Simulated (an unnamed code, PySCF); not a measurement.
System: tin monoxide, SnO, charge 0, multiplicity 1. SMILES: [Sn]=[O]
Geometry: optimised at B3LYP-D3(BJ)/def2-TZVP (unnamed code).

Wanted: vertical electron affinity (to the doublet state of charge -1; a negative value means that the extra electron is unbound and the number depends on the basis; each state is the SCF solution reached for its spin; for the singlet the Hartree-Fock reference is unstable and T1 is 0.038), in eV. Correlated levels leave the core frozen; radicals and triplets are spin-unrestricted; no spin-orbit term is included. The frozen core is the preceding noble-gas configuration, with the filled d and f shells of earlier blocks. Past Kr the def2 sets carry scalar-relativistic core potentials. Anions need diffuse functions: plain sets have none, and the def2-D sets add few, on some elements no p functions. CBS marks a two-point X^-3 extrapolation of the correlation energy; Hartree-Fock from the larger set.

```json
[
 {"level": "r2SCAN/def2-TZVPD", "program": "unnamed code", "vertical electron affinity (eV)": "0.55"},
 {"level": "BHLYP/def2-TZVPD", "program": "unnamed code", "vertical electron affinity (eV)": "0.52"},
 {"level": "M06-2X/def2-TZVPD", "program": "PySCF", "vertical electron affinity (eV)": "0.54"},
 {"level": "CAM-B3LYP/def2-TZVPD", "program": "unnamed code", "vertical electron affinity (eV)": "0.57"},
 {"level": "wB97X/def2-TZVPD", "program": "unnamed code", "vertical electron affinity (eV)": "0.46"},
 {"level": "B2PLYP/def2-TZVPD", "program": "unnamed code", "vertical electron affinity (eV)": "0.31"},
 {"level": "MP2/CBS(def2-TZVPPD,def2-QZVPPD)", "program": "unnamed code", "vertical electron affinity (eV)": "0.28"},
 {"level": "CCSD(T)/def2-QZVPPD", "program": "unnamed code", "vertical electron affinity (eV)": "0.41"}
]
```
